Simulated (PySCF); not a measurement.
**Telling isomers of C4H9F3N2Si apart by NMR**

PySCF 2.14.0 with density-fitted response routines calculation with NMR shieldings at PBE0/pcSseg-1/GIAO and geometry from GFN2-xTB; rapidly exchanging positions averaged, relativity neglected, no solvent, one conformer.

Scale: 1H (31.72 ppm) and 13C (186.93 ppm) against TMS (reference shieldings calculated alike). Splittings of carbon signals by F and P are missing where no couplings were computed. Where no couplings were computed, multiplicities follow the n + 1 count of equivalent neighbours, and m marks all less simple cases (inequivalent or close neighbours, rings, F or P nearby). Shifts are as computed. Against solution values, carbons near 30 ppm lie about +3 ppm off and those near 130 ppm about +5 ppm. Of 1211 compounds with measured shifts, 218 miss one by over three times the rms of a fit or turn the order of signals round; such compounds aren't used in these exercises. OH and NH positions are gas-phase values without hydrogen bonding to other molecules.

(1) Tabulate the signals of `C=C(C)[Si](N)(N)C(F)(F)F`, `CC/C(=N\[SiH2]N)C(F)(F)F`, `CC/C(=N/[SiH2]N)C(F)(F)F`, `C/C=N/N([SiH3])CC(F)(F)F` and their relative energies.

(2) What is the quickest way to tell C=C(C)[Si](N)(N)C(F)(F)F from CC/C(=N\[SiH2]N)C(F)(F)F?

(3) What is the quickest way to tell CC/C(=N\[SiH2]N)C(F)(F)F from CC/C(=N/[SiH2]N)C(F)(F)F?

(4) What is the quickest way to tell CC/C(=N/[SiH2]N)C(F)(F)F from C/C=N/N([SiH3])CC(F)(F)F?

Answers

(1) 
```tsv
SMILES	carbon types	δC	δH	E rel. (kcal/mol)
C=C(C)[Si](N)(N)C(F)(F)F	2×C 1×CH2 1×CH3	152.8, 138.3, 134.6, 25.8	6.09 (br s, 1H), 5.83 (br s, 1H), 2.03 (s, 3H), 0.88 (br s, 4H)	0.0
CC/C(=N\[SiH2]N)C(F)(F)F	2×C 1×CH2 1×CH3	175.4, 127.8, 31.9, 15.8	5.50 (s, 2H), 2.55 (q, 2H), 1.21 (t, 3H), 0.37 (br s, 2H)	15.9
CC/C(=N/[SiH2]N)C(F)(F)F	2×C 1×CH2 1×CH3	174.0, 125.1, 34.7, 10.5	5.43 (s, 2H), 2.64 (q, 2H), 1.13 (t, 3H), 0.40 (br s, 2H)	15.2
C/C=N/N([SiH3])CC(F)(F)F	1×C 1×CH 1×CH2 1×CH3	136.0, 134.6, 63.4, 23.3	6.93 (q, 1H), 4.65 (s, 3H), 3.89 (m, 2H), 2.12 (d, 3H)	52.0
```

Energies are electronic energies at PBE0/pcSseg-1 on these geometries, without zero-point or thermal terms, each for the one conformer computed, which needn't be the lowest.

(2) Both give the same number of carbon signals, with the same numbers of each carbon type, so the positions decide. The first has a terminal =CH2 carbon at 134.6 ppm, the second an sp3 CH2 at 31.9 ppm. Their most deshielded carbons lie at 152.8 and 175.4 ppm. In the proton spectra the most deshielded non-exchanging signals are 6.09 (br s, 1H) and 5.50 (s, 2H).

(3) Both give the same number of carbon signals, with the same numbers of each carbon type, so the positions decide. The first has a methyl carbon (CH3) at 15.8 ppm, the second a methyl carbon (CH3) at 10.5 ppm. Their most deshielded carbons lie at 175.4 and 174.0 ppm.

(4) Both give the same number of carbon signals, but DEPT or the intensities differ. The first has a C=N carbon (C) at 174.0 ppm, the second a C=N carbon (CH) at 136.0 ppm. In the proton spectra the most deshielded non-exchanging signals are 5.43 (s, 2H) and 6.93 (q, 1H).

Time and hardware: 4 timed runs behind this (PBE0/pcSseg-1 NMR shielding; inputs of 19 atoms) needed 44 to 83 s of wall time each, on one thread of Arm Neoverse N1 or Arm Neoverse V2. The hosts were shared with other jobs.
